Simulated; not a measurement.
A set of 12 reactions (carbene extrusion), with CCSD(T)/CBS values in kJ/mol:

```json
{"reaction": "`N=CC(F)F` → `[CH]F` + `N=CF`", "ΔE": "369.2"}
{"reaction": "`CN[SiH2]CCl` → `[CH2]` (triplet) + `N[SiH2]CCl`", "ΔE": "395.1"}
{"reaction": "`CN(C)[SiH](N)F` → `[CH2]` (triplet) + `CN[SiH](N)F`", "ΔE": "408.0"}
{"reaction": "`CC1COC1` → `C1COC1` + `[CH2]` (triplet)", "ΔE": "444.4"}
{"reaction": "`C[NH2+][B-](F)(F)F` → `[CH2]` (triplet) + `[NH3+][B-](F)(F)F`", "ΔE": "414.3"}
{"reaction": "`C[Si](C)(S)S` → `[CH2]` (triplet) + `C[SiH](S)S`", "ΔE": "483.3"}
{"reaction": "`CBCS` → `[CH2]` (triplet) + `CBS`", "ΔE": "349.5"}
{"reaction": "`CC[NH][GeH3]` → `[CH2]` (triplet) + `C[NH][GeH3]`", "ΔE": "445.0"}
{"reaction": "`BCN=C` → `BN=C` + `[CH2]` (triplet)", "ΔE": "304.1"}
{"reaction": "`CO/C=C/F` → `[CH2]` (triplet) + `O/C=C\\F`", "ΔE": "379.9"}
{"reaction": "`[CH3][Al]([NH2])[NH2]` → `[CH2]` (triplet) + `[NH2][AlH][NH2]`", "ΔE": "478.3"}
{"reaction": "`[CH3][In]([CH3])[CH3]` → `[CH2]` (triplet) + `[CH3][InH][CH3]`", "ΔE": "462.4"}
```

Isolated molecules relaxed with PBE0-D4/def2-TZVP; ΔE leaves out vibrations. CCSD(T)/CBS is the MP2 limit (def2-TZVPP, def2-QZVPP) plus CCSD(T) − MP2 in def2-TZVPP, frozen cores. This one scheme is used for every species. Double bonds are as drawn, so ΔE can hold a change between cis and trans. Functionals use def2-TZVPP. B3LYP here is the variant with VWN-RPA as its local correlation; programs differ in this. Triplets are unrestricted, without spin–orbit coupling. def2 core potentials past Kr. For Ge, In outer-core shells are correlated without core-valence functions, which leaves a few kJ/mol of doubt a bond. Scalar relativity is left out up to krypton. Each species was taken in one conformer, which may not be the lowest. Close contacts that the SMILES don't draw, and that count in the energies: S···B 2.15 Å in `CBCS`.

Question: Give the mean, mean absolute and largest difference (level minus CCSD(T)/CBS, kJ/mol) for: PBE-D4, r2SCAN-D4, PBE0-D4, B2PLYP, r2SCAN, PBE0, B3LYP, MP2/def2-TZVPP, SCS-MP2/def2-TZVPP, CCSD/def2-TZVPP, HF/def2-QZVPP, MP2/def2-QZVPP, SCS-MP2/def2-QZVPP, CCSD/CBS(def2). (Estimate.)

Answer: the program gave:
| level | mean | mean absolute | largest |
| --- | --- | --- | --- |
| PBE-D4 | 5.6 | 7.0 | 13.9 |
| r2SCAN-D4 | -20.4 | 23.0 | -34.4 |
| PBE0-D4 | -1.4 | 4.9 | 18.9 |
| B2PLYP | -10.3 | 10.3 | -15.2 |
| r2SCAN | -22.2 | 24.6 | -36.0 |
| PBE0 | -7.2 | 9.6 | -14.5 |
| B3LYP | -18.7 | 18.7 | -26.7 |
| MP2/def2-TZVPP | 3.6 | 3.8 | 18.9 |
| SCS-MP2/def2-TZVPP | 2.5 | 2.7 | 5.6 |
| CCSD/def2-TZVPP | -21.2 | 21.2 | -27.6 |
| HF/def2-QZVPP | -140.8 | 140.8 | -172.6 |
| MP2/def2-QZVPP | 9.6 | 9.6 | 21.1 |
| SCS-MP2/def2-QZVPP | 9.6 | 9.6 | 12.5 |
| CCSD/CBS(def2) | -10.8 | 10.8 | -15.3 |

The largest T1 diagnostic in the set is 0.018, for `[CH]F` (customary mark 0.02).

CCSD(T)/CBS is a level of theory with its own doubt, and the functionals carry their triple-zeta basis error, so these figures describe this set and don't rank the functionals.

Wall-clock times of runs on species here (3 to 15 atoms): PBE-D4/def2-TZVPP single point (26 runs), 0.5 to 5.5 s each on 2 to 4 threads, plus one NVIDIA H100 GPU for one of the runs; PBE0-D4/def2-TZVPP single point (26 runs), 0.5 to 7 s each on 2 to 4 threads, plus one NVIDIA H100 GPU for one of the runs; PBE0-D4/def2-TZVP relaxation (26 runs), 2.4 to 43 s each on 2 to 4 threads, plus one NVIDIA H100 GPU for 2 of the runs; MP2/def2-QZVPP single point (22 runs), 4.4 to 55 s each on 2 to 4 threads, plus one NVIDIA H100 GPU for 2 of the runs; PBE0-D4/def2-TZVP vibrational analysis (22 runs), 1.9 s to 6 min each on 2 to 4 threads, plus one NVIDIA H100 GPU for one of the runs; CCSD(T)/def2-QZVPP single point (4 runs), 5.5 s to 8.8 min each on 2 to 4 threads. They ran on various AMD EPYC, Arm Neoverse and Intel Xeon processors (where recorded). Some hosts and some GPUs were shared with other jobs. The program was a development build.
